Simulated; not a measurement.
Excited configurations of Sg I: one electron is placed in a higher orbital outside [Rn] 5f14 6d3 7s2. The ground configuration is [Rn] 5f14 6d4 7s2. Calculated with a radial shooting solver on a logarithmic mesh with Libxc functionals: Dirac Kohn-Sham, LDA (Slater exchange, Perdew-Wang correlation), spin-unpolarised, spherical densities, finite nucleus; open shells are shared between the two j in proportion to 2j + 1; Fermi nuclear charge, rms radius 5.97 fm (estimated from 0.836 A^(1/3) + 0.57 fm). Excitation = E - E(ground); binding = E(ion) - E, where the ion is the core of charge +1; n* = 1/sqrt(2 binding) in atomic units, and the quantum defect is n - n*. Eigenvalue and <r> are those of j = l + 1/2.

| outer orbital | excitation (eV) | binding (eV) | n* | quantum defect | eigenvalue (eV) | <r> (bohr) |
|---|---|---|---|---|---|---|
| 6f | 7.007 | 0.920 | 3.846 | 2.154 | -0.435 | 17.17 |
| 7p | 3.076 | 4.851 | 1.675 | 5.325 | -1.935 | 4.890 |
| 7d | 6.345 | 1.581 | 2.934 | 4.066 | -0.715 | 10.62 |
| 7f | 7.286 | 0.641 | 4.608 | 2.392 | -0.370 | 28.86 |

The Delta-SCF ionisation energy is 7.926 eV (NIST Atomic Spectra Database: 7.8 eV, semi-empirical). Self-interaction in the functional shifts the binding energies and quantum defects, so they are the method's values and not measured ones. Spin polarisation and multiplet splitting are left out, so open shells lie too high by an amount that depends on their filling. Sharing an open shell by 2j + 1 raises it above the true ground level by a part of the spin-orbit splitting, which enters the differences from NIST.

Beside tabulated values, note that spin-unpolarised runs miss the spin-polarisation part of the exchange energy of open shells.

Run times: 6 timed runs behind this needed 0.26 to 0.32 s of wall time each (median 0.3 s), on one thread (processor not recorded).
